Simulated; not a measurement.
```yaml
crystal:
  periodic: [false, false, false]
  atoms:
    - {symbol: Sb, position_ang: [-1.541329, -2.177901, -0.478676]}
    - {symbol: Sb, position_ang: [2.091801, -1.603337, -2.662448]}
    - {symbol: Sb, position_ang: [-1.562519, -0.677864, 3.778944]}
    - {symbol: Sb, position_ang: [2.334874, -1.413487, 2.241861]}
    - {symbol: Sb, position_ang: [-0.785402, 1.971999, -2.531743]}
    - {symbol: Sb, position_ang: [3.035363, 2.552514, -0.060885]}
    - {symbol: Sb, position_ang: [-1.151024, 1.743408, 2.164754]}
    - {symbol: Al, position_ang: [-0.784621, 0.524408, -0.283159]}
    - {symbol: Al, position_ang: [-2.628981, -0.602739, 1.427343]}
    - {symbol: Al, position_ang: [-0.453089, -0.829593, -2.791948]}
    - {symbol: Al, position_ang: [1.236763, -1.434225, -0.150877]}
    - {symbol: Al, position_ang: [1.405800, 0.923721, 1.345218]}
    - {symbol: Al, position_ang: [1.720184, 0.878273, -1.703352]}
    - {symbol: Al, position_ang: [-0.195957, -2.340277, 2.122225]}
    - {symbol: Al, position_ang: [0.587571, 3.286279, -0.599387]}
    - {symbol: I, position_ang: [-2.038893, -1.378097, -4.669982]}
    - {symbol: I, position_ang: [-0.657114, -4.764784, 2.668408]}
    - {symbol: I, position_ang: [-0.643025, 5.326002, 0.198102]}
basis:
  gaussian: {orbitals: def2-TZVPD, fitting: {mean_field: def2-universal-jkfit}}
hamiltonian: {xc: {name: wPBEh}}
scf: {omitted_lower_state_checks: [starts]}
```

```sh
$ dft run in.yaml --threads 2 --pin off --events-out ev --progress --plain --max-ram 32768MiB --backend cuda --devices 0, --max-vram 18GiB
```

Does this run fit into the memory that it is given?

No. It has 913 basis functions, and the program plans for 38 GiB where 32 GiB are given.

Timing: the run behind this (18 atoms in its input) lasted 24 s of wall time on one NVIDIA H100 GPU, with 2 threads of AMD EPYC 7R13. The host and GPU were shared, and the program was a development build.
